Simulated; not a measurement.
Relaxations of different proposals for one formula. C2H7OSi, drawn as C[Si](C)O. Multiplicity 2 throughout.

Atoms are numbered as in this geometry, which each start damages in one way:

```xyz
11

C      1.6361    -0.4749     0.0933
Si     0.0646     0.4869     0.5574
C     -1.5485    -0.4361     0.1214
O      0.1802     1.8585    -0.3495
H      2.4919    -0.1651     0.6812
H      1.4942    -1.5409     0.2424
H      1.8766    -0.3051    -0.9533
H     -1.6150    -0.5912    -0.9553
H     -2.4293     0.1241     0.4256
H     -1.5962    -1.4093     0.6028
H     -0.5546     2.4531    -0.4662
```
Charge 0, spin multiplicity 2.

Calculation: PBE0/def2-TZVP, unrestricted as run.

```json
[
 {"": "A", "start": "every atom displaced at random, sigma 0.20 A", "first stationary point": "minimum", "final structure": "same bonds", "point group": "C1", "ΔE (kcal/mol)": "0.0"},
 {"": "B", "start": "positions of C3 and O4 exchanged", "first stationary point": "minimum of the loosely bound pieces", "final structure": "complex of C2H5Si + H2O (closest contact C···H 2.4 Å)", "point group": "C1", "ΔE (kcal/mol)": "70.0"},
 {"": "C", "start": "positions of C1 and Si2 exchanged", "first stationary point": "minimum", "final structure": "C[C](O)[SiH3]", "point group": "Cs", "ΔE (kcal/mol)": "52.2"},
 {"": "D", "start": "bond C3-H9 stretched by 0.9 A", "first stationary point": "minimum", "final structure": "same bonds", "point group": "C1", "ΔE (kcal/mol)": "0.0"},
 {"": "E", "start": "all coordinates scaled by 0.88", "first stationary point": "minimum", "final structure": "same bonds", "point group": "C1", "ΔE (kcal/mol)": "0.0"},
 {"": "F", "start": "every atom displaced at random, sigma 0.30 A", "first stationary point": "minimum", "final structure": "same bonds", "point group": "C1", "ΔE (kcal/mol)": "0.0"},
 {"": "G", "start": "all coordinates scaled by 1.25", "first stationary point": "minimum", "final structure": "same bonds", "point group": "C1", "ΔE (kcal/mol)": "0.0"}
]
```

ΔE is the electronic energy of the final structure above the lowest one found. Bonds are judged by distance (1.2 times the sum of covalent radii, 1.32 for bridging hydrogen, 1.5 where pieces are held stiffly; atoms across a flat four-ring of two O, N, S or halogen bridges, and doubly bridged s-block atoms, are not joined). An optimiser finds the nearest stationary point, so a lower structure may exist.
B: Which piece holds the spin is not read from the run.
B: Distances between the pieces and their soft modes are only loosely converged.
